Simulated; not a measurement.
Species: Ra. Configuration: [Hg] 6p5 7s2 6d1 (not the ground configuration). Calculated with a radial shooting solver on a logarithmic mesh with Libxc functionals: scalar-relativistic Kohn-Sham, OLYP, spin-polarised, spherical densities, finite nucleus; open shells are filled with parallel spins first (spin-orbit coupling, left out, can overturn this in heavy ions); Fermi nuclear charge, rms radius 5.7211 fm.

Local quantities along the radius. ELF = 1/(1 + alpha^2) is the electron localisation function; alpha = (tau - tau_W)/tau_unif compares the Pauli kinetic energy density with that of the uniform gas (summed over spins). tau is taken from the large components.

```
   r/bohr * ELF (the largest magnitude, 1, reaches the edge; | marks zero)
0.0006727 |                                                      *
0.0009413 |                                                      *
 0.001317 |                                                      *
 0.001858 |                                                      *
   0.0026 |                                                      *
 0.003638 |                                                      *
 0.005091 |                                                      *
 0.007124 |                                                     *
  0.01005 |                                                *
  0.01406 |                                *
  0.01968 |                  *
  0.02754 |                         *
  0.03853 |                                       *
  0.05436 |                                   *
  0.07606 |                   *
   0.1064 |                              *
   0.1489 |                                    *
   0.2084 |                *
    0.294 |                                  *
   0.4114 |                                  *
   0.5757 |                *
   0.8056 |                                   *
    1.127 |                        *
    1.577 |                       *
    2.225 |                             *
    3.114 |            *
    4.357 |                         *
    6.097 |                                *
    8.532 |          *
    12.03 *
```

On this mesh the ELF has minima near r = 0.020, 0.076, 0.21, 0.58, 1.3, 3.1 bohr, which separate the shells, and maxima near 0.046 (0.74), 0.13 (0.69), 0.35 (0.72), 0.81 (0.65), 1.9 (0.58), 5.2 (0.62).

The run behind this took 0.47 s of wall time on one thread (processor not recorded).
